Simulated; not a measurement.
Species: the radium ion Ra+. Configuration: [Hg] 6p5.75 7s1 7p0.25 (fractional occupations, a model configuration).

All-electron calculation, scalar-relativistic Kohn-Sham, XLYP, spin-polarised, spherical densities, point nucleus; open shells are filled with parallel spins first (spin-orbit coupling, left out, can overturn this in heavy ions). Program: a radial shooting solver on a logarithmic mesh with Libxc functionals.

Energy parts (eV):
| part | energy |
|---|---|
| total | -679641.91 |
| kinetic | 786441.78 |
| electron-nucleus | -1709374.91 |
| Hartree | 255222.10 |
| exchange-correlation | -11930.88 |

Orbitals (lengths in bohr, moments of r in powers of bohr; r(max) is where P^2 peaks; r(90%) holds 90 % of the orbital's charge):
1s up: occ. 1; eigenvalue (eV) -104266.3; <r^2> 0.0002957; r(90%) 0.0268; <1/r> 113.8; r(max) 0.008770
1s down: occ. 1; eigenvalue (eV) -104266.3; <r^2> 0.0002957; r(90%) 0.0268; <1/r> 113.8; r(max) 0.008770
2s up: occ. 1; eigenvalue (eV) -19167.34; <r^2> 0.004445; r(90%) 0.0954; <1/r> 26.78; r(max) 0.05161
2s down: occ. 1; eigenvalue (eV) -19167.34; <r^2> 0.004445; r(90%) 0.0954; <1/r> 26.78; r(max) 0.05161
2p up: occ. 3; eigenvalue (eV) -16142.87; <r^2> 0.003896; r(90%) 0.0922; <1/r> 22.83; r(max) 0.04363
2p down: occ. 3; eigenvalue (eV) -16142.85; <r^2> 0.003896; r(90%) 0.0922; <1/r> 22.83; r(max) 0.04363
3s up: occ. 1; eigenvalue (eV) -4759.532; <r^2> 0.02850; r(90%) 0.232; <1/r> 9.896; r(max) 0.1458
3s down: occ. 1; eigenvalue (eV) -4759.522; <r^2> 0.02850; r(90%) 0.232; <1/r> 9.896; r(max) 0.1458
3p up: occ. 3; eigenvalue (eV) -3910.360; <r^2> 0.03012; r(90%) 0.241; <1/r> 8.774; r(max) 0.1476
3p down: occ. 3; eigenvalue (eV) -3910.349; <r^2> 0.03012; r(90%) 0.241; <1/r> 8.774; r(max) 0.1476
3d up: occ. 5; eigenvalue (eV) -3125.062; <r^2> 0.02501; r(90%) 0.226; <1/r> 8.181; r(max) 0.1204
3d down: occ. 5; eigenvalue (eV) -3125.052; <r^2> 0.02501; r(90%) 0.226; <1/r> 8.181; r(max) 0.1204
4s up: occ. 1; eigenvalue (eV) -1172.686; <r^2> 0.1333; r(90%) 0.492; <1/r> 4.298; r(max) 0.3257
4s down: occ. 1; eigenvalue (eV) -1172.670; <r^2> 0.1333; r(90%) 0.492; <1/r> 4.298; r(max) 0.3257
4p up: occ. 3; eigenvalue (eV) -895.0010; <r^2> 0.1543; r(90%) 0.533; <1/r> 3.815; r(max) 0.3463
4p down: occ. 3; eigenvalue (eV) -894.9843; <r^2> 0.1543; r(90%) 0.533; <1/r> 3.815; r(max) 0.3463
4d up: occ. 5; eigenvalue (eV) -599.1389; <r^2> 0.1700; r(90%) 0.570; <1/r> 3.443; r(max) 0.3502
4d down: occ. 5; eigenvalue (eV) -599.1202; <r^2> 0.1700; r(90%) 0.570; <1/r> 3.443; r(max) 0.3502
4f up: occ. 7; eigenvalue (eV) -279.3526; <r^2> 0.1772; r(90%) 0.606; <1/r> 3.086; r(max) 0.3079
4f down: occ. 7; eigenvalue (eV) -279.3328; <r^2> 0.1772; r(90%) 0.605; <1/r> 3.086; r(max) 0.3079
5s up: occ. 1; eigenvalue (eV) -249.3741; <r^2> 0.5977; r(90%) 1.03; <1/r> 1.894; r(max) 0.6882
5s down: occ. 1; eigenvalue (eV) -249.3353; <r^2> 0.5976; r(90%) 1.03; <1/r> 1.894; r(max) 0.6882
5p up: occ. 3; eigenvalue (eV) -166.4661; <r^2> 0.7652; r(90%) 1.18; <1/r> 1.634; r(max) 0.7650
5p down: occ. 3; eigenvalue (eV) -166.4244; <r^2> 0.7650; r(90%) 1.18; <1/r> 1.634; r(max) 0.7650
5d up: occ. 5; eigenvalue (eV) -76.0434; <r^2> 1.130; r(90%) 1.46; <1/r> 1.322; r(max) 0.8812
5d down: occ. 5; eigenvalue (eV) -75.9744; <r^2> 1.128; r(90%) 1.46; <1/r> 1.323; r(max) 0.8811
6s up: occ. 1; eigenvalue (eV) -41.7743; <r^2> 3.107; r(90%) 2.38; <1/r> 0.7828; r(max) 1.514
6s down: occ. 1; eigenvalue (eV) -41.5595; <r^2> 3.100; r(90%) 2.37; <1/r> 0.7837; r(max) 1.513
6p up: occ. 3; eigenvalue (eV) -23.1600; <r^2> 4.851; r(90%) 3.01; <1/r> 0.6182; r(max) 1.825
6p down: occ. 2.75; eigenvalue (eV) -22.8923; <r^2> 4.826; r(90%) 3.00; <1/r> 0.6197; r(max) 1.823
7s up: occ. 1; eigenvalue (eV) -8.4382; <r^2> 19.61; r(90%) 5.99; <1/r> 0.2984; r(max) 3.772
7s down: occ. 0; eigenvalue (eV) -8.0196; <r^2> 19.33; r(90%) 5.93; <1/r> 0.3001; r(max) 3.776
7p up: occ. 0.25; eigenvalue (eV) -5.1568; <r^2> 33.73; r(90%) 7.90; <1/r> 0.2276; r(max) 4.900

The highest occupied level is 7p up at -5.157 eV. The configuration is held as typed, so some empty levels lie below it. Summed over all electrons, <r^2> = 85.05 bohr^2, which gives a Langevin (diamagnetic) susceptibility term of -67.4 x 10^-6 cm^3/mol. Spin moment in Bohr magnetons: 1.5.

Time and hardware: the calculation behind this took 0.48 s (wall time) on one thread (processor not recorded).
